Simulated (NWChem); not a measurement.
Two isomers of C$_{6}$H$_{14}$N, doublet, each optimised at PBE0/def2-SVP with NWChem. Flexible species stand in one conformer each, which need not be the lowest. Spin-unrestricted. One or both are not confirmed as a minimum by frequencies.

A: C[C](C)NC(C)C
B: CC(C)[N]C(C)C

Q: Which is lower in energy, by how much, and how do their other properties compare?

A: A is lower by 6.8 kcal/mol in electronic energy.
|  | A | B |
|---|---|---|
| highest occupied level (eV) | -3.68 | -6.78 |
| lowest empty minus highest occupied level, either spin (eV) | 3.91 | 5.16 |
| dipole (D) | 0.82 | 1.38 |
